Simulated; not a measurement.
Question: Coulomb parameter of the 4f shell of neutral terbium in the model configuration [Xe] 4f7 6s2 6p2, as a second difference U = [E(n + 0.5) + E(n - 0.5) - 2 E(n)] / (0.5)^2 with all orbitals relaxed. "Bare": the charge of the atom changes with n. "Screened": the 6p shell takes up the change at fixed total charge, which measures U(4f,4f) + U(6p,6p) - 2 U(4f,6p). Calculated with a radial shooting solver on a logarithmic mesh with Libxc functionals: scalar-relativistic Kohn-Sham, PBEsol, spin-unpolarised, spherical densities, point nucleus. Estimate both.

Answer: U(bare) = 16.459 eV, U(screened by 6p) = 10.308 eV, against the Slater integral F0(4f,4f) = 32.018 eV with frozen orbitals. The step up makes a negative ion, whose loosely bound charge lowers the bare value.

Run times: 5 timed runs behind this took 0.19 to 0.22 s of wall time each (median 0.2 s), on one thread (processor not recorded).
